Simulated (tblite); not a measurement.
Compound: C₇H₁₁OP₂ (charge -1).
Z-matrix (Å and degrees, GFN2-xTB geometry), rows numbered from 1:
```
C 
C   1  1.5276
C   2  1.5044  1  111.26
P   3  1.7403  2  120.93  1    85.68
C   4  1.7594  3   93.46  2  -177.66
O   5  1.3921  4  123.81  3  -179.64
C   6  1.3907  5  114.30  4     1.12
C   5  1.3752  4  118.14  3     0.17
C   8  1.5025  5  121.36  4  -179.79
P   3  1.7344  2  121.29  1   -91.54
H   1  1.0886  2  109.60  3    59.15
H   1  1.0886  2  109.52  3   -59.47
H   1  1.0919  2  111.31  3   179.90
H   2  1.0955  1  109.03  3   121.02
H   2  1.0954  1  109.12  3  -120.76
H   7  1.0993  6  111.27  5   -60.12
H   7  1.0991  6  111.24  5    59.76
H   7  1.0929  6  107.12  5   179.82
H   9  1.0923  8  110.47  5    58.60
H   9  1.0893  8  110.19  5   179.13
H   9  1.0923  8  110.58  5   -60.33
```

The geometry is computed with GFN2-xTB (gas phase).

Take the most abundant isotopes and a rigid rotor. The values belong to one conformer with, in the numbering `[CH3:1][CH2:2][c:3]1[p:4][c:5]([O:6][CH3:7])[c:8]([CH3:9])[p-:10]1`, C1–C2–C3–P4 86°, P4–C5–O6–C7 1°.

Q: Give the principal moments of inertia and the rotational constants in cm⁻¹.

A: Ia = 329.20, Ib = 671.12, Ic = 946.38 u·Å²; 505379 MHz·u·Å²/I gives 1535, 753.0 and 534.0 MHz, that is A = 0.05121, B = 0.02512, C = 0.01781 cm⁻¹.

Q: Classify the top.

A: An asymmetric top: κ = (2 × 753.0 − 1535 − 534.0)/(1535 − 534.0) = -0.56.

Q: Is it planar, by Δ = Ic − Ia − Ib?

A: Not planar: Δ = Ic − Ia − Ib = -53.94 u·Å². For a rigid frame Δ = −2 Σ m c², so Σ m c² = 26.97 u·Å² lies off the ab plane: 10.37 from hydrogen and 16.60 from heavier atoms. The atom farthest from that plane is 1.52 Å away.

Q: Give the other two planar moments, Paa and Pbb, and the rms extents of the mass along the axes.

A: Paa = Σ m a² = (Ib + Ic − Ia)/2 = 644.15 and Pbb = Σ m b² = (Ia + Ic − Ib)/2 = 302.23 u·Å². With the mass M = 173.03 u, the rms extents √(P/M) along a, b and c are 1.93, 1.32, 0.39 Å.

Q: Give the coordinates in the principal-axis frame, origin at the centre of mass.

A: The sense of each axis is arbitrary; atoms in the order of the calculation.
| atom | mass (u) | a (Å) | b (Å) | c (Å) |
| --- | --- | --- | --- | --- |
| C1 | 12.000 | 3.429 | 0.744 | 0.891 |
| C2 | 12.000 | 2.781 | 0.468 | -0.465 |
| C3 | 12.000 | 1.333 | 0.090 | -0.310 |
| P4 | 30.974 | 0.095 | 1.310 | -0.215 |
| C5 | 12.000 | -1.194 | 0.135 | 0.014 |
| O6 | 15.995 | -2.536 | 0.477 | 0.163 |
| C7 | 12.000 | -2.790 | 1.842 | 0.090 |
| C8 | 12.000 | -0.859 | -1.198 | 0.046 |
| C9 | 12.000 | -1.903 | -2.262 | 0.233 |
| P10 | 30.974 | 0.846 | -1.567 | -0.150 |
| H11 | 1.008 | 3.355 | -0.143 | 1.518 |
| H12 | 1.008 | 2.902 | 1.557 | 1.387 |
| H13 | 1.008 | 4.480 | 1.017 | 0.780 |
| H14 | 1.008 | 2.863 | 1.364 | -1.089 |
| H15 | 1.008 | 3.318 | -0.348 | -0.960 |
| H16 | 1.008 | -2.251 | 2.390 | 0.876 |
| H17 | 1.008 | -2.474 | 2.255 | -0.878 |
| H18 | 1.008 | -3.867 | 1.976 | 0.217 |
| H19 | 1.008 | -2.653 | -2.205 | -0.559 |
| H20 | 1.008 | -1.441 | -3.249 | 0.214 |
| H21 | 1.008 | -2.419 | -2.130 | 1.186 |

Q: List the rotational levels J(Ka,Kc) to J = 5 (MHz).

A: Above 0(0,0):
J = 1: 1(0,1) 1287, 1(1,1) 2069, 1(1,0) 2288
J = 2: 2(0,2) 3821, 2(1,2) 4424, 2(1,1) 5081, 2(2,1) 7428, 2(2,0) 7468
J = 3: 3(0,3) 7531, 3(1,3) 7934, 3(1,2) 9243, 3(2,2) 11289, 3(2,1) 11480, 3(3,1) 15770, 3(3,0) 15775
J = 4: 4(0,4) 12341, 4(1,4) 12576, 4(1,3) 14735, 4(2,3) 16406, 4(2,2) 16935, 4(3,2) 20986, 4(3,1) 21018, 4(4,1) 27168, 4(4,0) 27168
J = 5: 5(0,5) 18206, 5(1,5) 18330, 5(1,4) 21493, 5(2,4) 22753, 5(2,3) 23848, 5(3,3) 27517, 5(3,2) 27639, 5(4,2) 33692, 5(4,1) 33696, 5(5,1) 41635, 5(5,0) 41635

Q: Estimate the classical rotational partition function at 50 K, 298.15 K and 500 K.

A: Point group C1, symmetry number σ = 1; q = (√π/σ)·√((kT/h)³/(ABC)), k/h = 20836.6 MHz/K: 75900 at 50 K, 1100000 at 298.15 K, 2400000 at 500 K.

Its GFN2-xTB frequencies are all real (lowest 28 cm⁻¹). Zero-point vibration and centrifugal distortion are left out.

Wall time of the runs with 21 atoms in the input: GFN2-xTB harmonic vibrations run, 0.92 s; GFN2-xTB geometry optimisation, 1.2 s. They ran on one thread of Arm Neoverse V2. The times give a sense of scale, and aren't a controlled comparison. The hosts were shared with other jobs.
